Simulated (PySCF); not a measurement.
A PySCF script (with the pyscf-properties extension) for the NMR shieldings of `C=[CH][GeH2][BH][CH2][GeH3]`, C$_{3}$H$_{11}$BGe$_{2}$, on a GFN2-xTB geometry:

```python
import basis_set_exchange as bse
import numpy as np
from pyscf import gto, dft
from pyscf.prop import nmr

atoms = """
C     2.218030    1.006944   -0.043676
C     2.276169   -0.193577    0.507309
Ge    0.860528   -1.541678    0.354244
B    -0.606865   -1.015890   -0.919405
C    -1.981870   -0.574116   -0.388027
Ge   -1.735461    1.348776    0.074261
H     1.362197    1.318735   -0.628585
H     3.008458    1.737266    0.052195
H     3.155861   -0.460747    1.080828
H     0.434823   -1.808577    1.782741
H     1.603660   -2.817197    0.030349
H    -0.383652   -0.933634   -2.067700
H    -2.300534   -1.045457    0.543544
H    -2.807839   -0.613579   -1.100642
H    -1.288527    2.172742   -1.094057
H    -3.063996    1.891477    0.517544
H    -0.757980    1.540542    1.188352
"""
names = dict.fromkeys(["C", "Ge", "B", "H"], "pcSseg-1")
basis = {el: gto.basis.parse(bse.get_basis(n, elements=[el], fmt="nwchem")) for el, n in names.items()}
mol = gto.M(atom=atoms, basis=basis, charge=0, verbose=0)
mf = dft.RKS(mol, xc="PBE0")
mf.grids.level = 2
mf.grids.alignment = dft.numint.BLKSIZE   # the property module wants whole blocks of grid points
mf.conv_tol = 1e-9
mf.kernel()

calc = nmr.RKS(mf)   # GIAO
C = mf.mo_coeff
Co = C[:, mf.mo_occ > 0]
resp = mf.gen_response(singlet=True, hermi=2)
def vind(x):   # induced exchange potential for any number of trial vectors
    d = np.einsum("pi,xij,qj->xpq", C, 2 * x.reshape(-1, C.shape[1], Co.shape[1]), Co, optimize=True)
    return np.einsum("xpq,pi,qj->xij", resp(d - d.transpose(0, 2, 1)), C, Co, optimize=True).ravel()
mo1, _ = nmr.rhf.solve_mo1(calc, with_cphf=vind)
sigma = calc.kernel(mo1)
for i, s in enumerate(sigma):   # ppm
    print("%2d %-2s %9.2f" % (i, mol.atom_pure_symbol(i), np.trace(s) / 3))
```

Question: What does it print?

Answer: 
```
 0 C      43.79
 1 C      39.86
 2 Ge   1581.46
 3 B       0.59
 4 C     151.57
 5 Ge   1601.59
 6 H      26.22
 7 H      25.45
 8 H      25.08
 9 H      27.85
10 H      27.62
11 H      22.10
12 H      28.82
13 H      28.83
14 H      28.29
15 H      27.81
16 H      27.99
```

These numbers come from an equivalent density-fitted implementation of the same equations, which agrees with the script to about 0.01 ppm for H and up to a few tenths of a ppm for heavy atoms, so last digits may differ.

Relativistic effects, spin–orbit coupling among them, are left out; they matter for Ge and for the light atoms bonded to it.

Size and cost of the density-fitted run: 205 basis functions, 39 s wall time on 1 thread of an Arm Neoverse V2, shared host; peak memory 0.87 GiB.
